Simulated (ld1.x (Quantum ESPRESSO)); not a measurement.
# Building the PAW potential for cerium (PBEsol, scalar-relativistic).

Input for ld1.x (Quantum ESPRESSO) 7.5:

```
&input
   title='Ce', zed=58., rel=1, dft='PBESOL', iswitch=3,
   config='[Xe] 4f1 5d1 6s2 6p0',
   nld=4, rlderiv=3.65, eminld=-5.0, emaxld=5.0, deld=0.02
 /
 &inputp
   pseudotype=3, lpaw=.true., tm=.true., lloc=-2, rcloc=2.85,
   nlcc=.false.,
   which_augfun='BG', rmatch_augfun=1.30,
   file_pseudopw='Ce.UPF', file_wfcaegen='ae.wfc', file_wfcncgen='nc.wfc', file_beta='beta', file_chi='chi', file_wfcusgen='us.wfc'
 /
8
5S  1  0   2.00   0.00  2.05  2.45  0.0
6S  2  0   2.00   0.00  2.05  2.45  0.0
5P  2  1   6.00   0.00  2.30  2.75  0.0
6P  3  1   0.00   0.00  2.30  2.75  0.0
5D  3  2   1.00   0.00  2.80  3.35  0.0
5D  3  2   0.00   0.65  2.80  3.35  0.0
4F  4  3   1.00   0.00  1.20  1.60  0.0
4F  4  3   0.00   1.00  1.20  1.60  0.0
 &test
   configts(1)='4f1 5s2 5p6 5d1 6s2 6p0'
 /
```

Command:

```bash
ld1.x < Ce.in > Ce.out
```

Output (shortened: banner, matrices, multipoles, cross overlaps and the repeated all-electron block are left out):

```
[... start of the log left out ...]
     [... 1 repeated lines left out ...]
     WARNING: using Bloechl style augmentation functions is not a good idea, as analytical overlap are not implemented in pwscf: use BESSEL or GAUSS instead.
     [... 1 repeated lines left out ...]
     WARNING: using Bloechl style augmentation functions is not a good idea, as analytical overlap are not implemented in pwscf: use BESSEL or GAUSS instead.
     [... 1 repeated lines left out ...]
     WARNING: using Bloechl style augmentation functions is not a good idea, as analytical overlap are not implemented in pwscf: use BESSEL or GAUSS instead.
     [... 1 repeated lines left out ...]
     WARNING: using Bloechl style augmentation functions is not a good idea, as analytical overlap are not implemented in pwscf: use BESSEL or GAUSS instead.
     [... 1 repeated lines left out ...]
     WARNING: using Bloechl style augmentation functions is not a good idea, as analytical overlap are not implemented in pwscf: use BESSEL or GAUSS instead.
     [... 1 repeated lines left out ...]
     WARNING: using Bloechl style augmentation functions is not a good idea, as analytical overlap are not implemented in pwscf: use BESSEL or GAUSS instead.
     [... 1 repeated lines left out ...]
     WARNING: using Bloechl style augmentation functions is not a good idea, as analytical overlap are not implemented in pwscf: use BESSEL or GAUSS instead.
     [... 1 repeated lines left out ...]
     WARNING: using Bloechl style augmentation functions is not a good idea, as analytical overlap are not implemented in pwscf: use BESSEL or GAUSS instead.
     [... 1 repeated lines left out ...]
     WARNING: using Bloechl style augmentation functions is not a good idea, as analytical overlap are not implemented in pwscf: use BESSEL or GAUSS instead.
     [... 1 repeated lines left out ...]
     WARNING: using Bloechl style augmentation functions is not a good idea, as analytical overlap are not implemented in pwscf: use BESSEL or GAUSS instead.
     [... 1 repeated lines left out ...]
     WARNING: using Bloechl style augmentation functions is not a good idea, as analytical overlap are not implemented in pwscf: use BESSEL or GAUSS instead.
     [... 1 repeated lines left out ...]
     WARNING: using Bloechl style augmentation functions is not a good idea, as analytical overlap are not implemented in pwscf: use BESSEL or GAUSS instead.
     [... 1 repeated lines left out ...]
     WARNING: using Bloechl style augmentation functions is not a good idea, as analytical overlap are not implemented in pwscf: use BESSEL or GAUSS instead.
     [... 1 repeated lines left out ...]
     WARNING: using Bloechl style augmentation functions is not a good idea, as analytical overlap are not implemented in pwscf: use BESSEL or GAUSS instead.
     Gaussians generated with zeta:    19.563609

 %%%%%%%%%%%%%%%%%%%%%%%%%%%%%%%%%%%%%%%%%%%%%%%%%%%%%%%%%%%%%%%%%%%%%%%%%%%%%%
     Error in routine new_paw_hamiltonian (1):
     negative rho
 %%%%%%%%%%%%%%%%%%%%%%%%%%%%%%%%%%%%%%%%%%%%%%%%%%%%%%%%%%%%%%%%%%%%%%%%%%%%%%

     stopping ...
```

The run stopped because the spherical valence density built from the smooth waves and the augmentation charge turned negative at some radius.

The run took about 0.49 s on one core of a shared server CPU.
